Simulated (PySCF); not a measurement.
Species: C3H7FOSi.
Atom-mapped SMILES: `[F:1][C@@H:2]1[CH2:3][CH2:4][O:5][SiH2:6]1` (hydrogens: H7 on C2; H8, H9 on C3; H10, H11 on C4; H12, H13 on Si6)

Computed geometry: GFN2-xTB, gas phase.

(1) What internal coordinates does the optimisation give?

Answers

(1) 
| bond | length (Å) | order |
| --- | --- | --- |
| F1–C2 | 1.392 | single |
| C2–C3 | 1.524 | single |
| C3–C4 | 1.530 | single |
| C4–O5 | 1.412 | single |
| O5–Si6 | 1.630 | single |
| C2–Si6 | 1.927 | single |
| C2–H7 | 1.092 | single |
| C3–H8 | 1.090 | single |
| C3–H9 | 1.091 | single |
| C4–H10 | 1.095 | single |
| C4–H11 | 1.093 | single |
| Si6–H12 | 1.455 | single |
| Si6–H13 | 1.456 | single |

Orders are formal, as drawn. A selection of angles:
| angle | degrees |
| --- | --- |
| F1–C2–C3 | 109.4 |
| F1–C2–Si6 | 109.6 |
| F1–C2–H7 | 105.2 |
| C3–C2–Si6 | 102.1 |
| C3–C2–H7 | 111.8 |
| Si6–C2–H7 | 118.5 |
| C2–C3–C4 | 106.9 |
| C2–C3–H8 | 111.8 |
| C2–C3–H9 | 108.2 |
| C4–C3–H8 | 111.1 |
| C4–C3–H9 | 109.4 |
| H8–C3–H9 | 109.3 |
| C3–C4–O5 | 109.0 |
| C3–C4–H10 | 110.3 |
| C3–C4–H11 | 112.1 |
| O5–C4–H10 | 108.7 |
| O5–C4–H11 | 107.8 |
| H10–C4–H11 | 108.9 |
| C4–O5–Si6 | 115.2 |
| O5–Si6–H12 | 112.1 |
| O5–Si6–H13 | 108.9 |
| C2–Si6–O5 | 93.8 |
| C2–Si6–H12 | 110.3 |
| C2–Si6–H13 | 112.5 |
| H12–Si6–H13 | 116.8 |

Dihedral angles: F1–C2–C3–C4 -85° (synclinal); C2–C3–C4–O5 -39° (synclinal); C3–C4–O5–Si6 27° (synperiplanar); C4–O5–Si6–C2 -6° (synperiplanar); F1–C2–Si6–O5 100° (anticlinal).

The 5-membered ring C2–C3–C4–O5–Si6 has internal angles of 93.8° to 115.2°; it is puckered, 0.15 Å rms from its mean plane, widest ring torsion 39°. Si6 (oxygen-bound silicon) has angles from 93.8° to 116.8°.

Point group: C1 (no symmetry element, even within 0.4 Å). GFN2-xTB frequencies: not computed here. The numbers are those of one conformer.

The PBE0/pcSseg-1 NMR shielding run behind this (13 atoms in its input) took 14 s of wall time on one thread of Arm Neoverse V1, with a peak memory of 0.7 GiB. The host was shared with other jobs.
